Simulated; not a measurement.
Excited configurations of Sg: one electron is placed in a higher orbital outside [Rn] 5f14 6d3 7s2. The ground configuration is [Rn] 5f14 6d4 7s2. All-electron calculation, Dirac Kohn-Sham, PBEsol, spin-unpolarised, spherical densities, point nucleus; open shells fill j = l - 1/2 first. Program: a radial shooting solver on a logarithmic mesh with Libxc functionals. Excitation = E - E(ground); binding = E(ion) - E, where the ion is the core of charge +1; n* = 1/sqrt(2 binding) in atomic units, and the quantum defect is n - n*.

outer orbital  excitation (eV)  binding (eV)     n*  eigenvalue (eV)
6f5/2                    7.172         0.908  3.872           -0.426
7p1/2                    2.427         5.653  1.551           -2.927
7d3/2                    6.540         1.540  2.972           -0.714
7f5/2                    7.450         0.629  4.649           -0.360

The Delta-SCF ionisation energy is 8.080 eV (NIST Atomic Spectra Database: 7.8 eV, semi-empirical). Self-interaction in the functional shifts the binding energies and quantum defects, so they are the method's values and not measured ones. Spin polarisation and multiplet splitting are left out, so open shells lie too high by an amount that depends on their filling.

Beside tabulated values, note that spin-unpolarised runs miss the spin-polarisation part of the exchange energy of open shells.

Timing: 6 timed runs behind this took 0.23 to 0.3 s of wall time each (median 0.24 s), on one thread (processor not recorded).
